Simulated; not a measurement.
Results of a calculation; reference values are marked as such.
All-electron atom: a nucleus of charge 99.8 with 99 electrons in [Rn] 5f11 7s2. Level of theory: Dirac Kohn-Sham, PBE, spin-unpolarised, spherical densities, finite nucleus; open shells fill j = l - 1/2 first; Fermi nuclear charge, rms radius 5.85 fm (estimated from 0.836 A^(1/3) + 0.57 fm) (a radial shooting solver on a logarithmic mesh with Libxc functionals).

Spin-orbit splittings of the eigenvalues, e(l+1/2) - e(l-1/2), with zeta = 2 splitting/(2l+1) and mean radii in bohr:

shell  occ.  splitting (eV)  zeta (eV)  <r> j=l-1/2  <r> j=l+1/2
2p        6               ?          ?      0.03965      0.05101
3p        6            1361      907.5       0.1212       0.1415
3d       10           262.0      104.8       0.1214       0.1273
4p        6           369.2      246.1       0.2769       0.3156
4d       10           65.63      26.25       0.3094       0.3204
4f       14           18.20      5.201       0.3033       0.3086
5p        6           95.42      63.61       0.5866       0.6678
5d       10           14.14      5.657       0.7302       0.7579
5f       11           2.004     0.5726        1.073        1.111
6p        6           15.05      10.03        1.390        1.660

Estimate the 2p splitting.

Answer. 5786 eV (zeta = 3857 eV).

Run time: the run behind this took 0.28 s of wall time on one thread (processor not recorded).
